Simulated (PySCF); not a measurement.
## One elementary step

Start structure (CH4BFO, closed shell), relaxed at PBE0-D4/def2-TZVP:

```xyz
8
angstrom
B -0.6718 -0.0482 -0.3309
C 0.4781 0.3197 0.6673
O -0.5394 -0.7798 -1.4625
H 0.3595 -1.0740 -1.6189
F -1.9078 0.3798 -0.0775
H 1.4589 -0.0678 0.3863
H 0.5557 1.4069 0.7615
H 0.2377 -0.0545 1.6668
```

The step: CH₄BFO ([CH3][B]([OH])[F]) → BOF + CH₄; bonds formed: C2–H4; bonds broken: B1–C2, O3–H4. Computed with PySCF 2.14 with density fitting (its default auxiliary sets; JK sets also for MP2 and CCSD(T)) (basis: def2-TZVPP and def2-QZVPP); correlated methods freeze the cores. Extrapolation: Hartree–Fock as exp(−7.88 √X), correlation as X^−2.97. Energies below are by CCSD(T) at an estimated basis limit (MP2 extrapolated from triple and quadruple zeta, plus CCSD(T) − MP2 in triple zeta).

Question: What are the electronic barrier and the energy of the step, from the start structure to the end structure? (Judge from chemistry; the value comes from the calculation.)

Answer: Computed: Barrier 2.941 eV; step energy 1.161 eV (uphill); reverse barrier, their difference, 1.779 eV. Barrier and step energy count from the start structure, the reverse barrier from the end structure.

The saddle point: One imaginary mode of 1323i cm⁻¹.
| pair | start (Å) | saddle (Å) | end (Å) |
| --- | --- | --- | --- |
| C2–H4 | 2.68 | 1.31 | 1.09 |
| B1–C2 | 1.57 | 1.82 | 3.34 |
| O3–H4 | 0.96 | 1.42 | 2.92 |

Zero-point energy (harmonic, PBE0-D4): ZPE is 1.596 eV at the start and 1.441 eV at the saddle, so the barrier goes from 2.941 to 2.785 eV.

T1 diagnostic: at most 0.016.

Labels in which every atom is bracketed show which atoms are joined, not bond orders.

For scale, one of the runs: CCSD(T)/def2-TZVPP, 180 basis functions, launched by `OMP_NUM_THREADS=4 python run.py`. The run took 4.1 min on 4 CPU threads of an Arm Neoverse V2 (shared host), with 2 GiB of host memory at its peak.
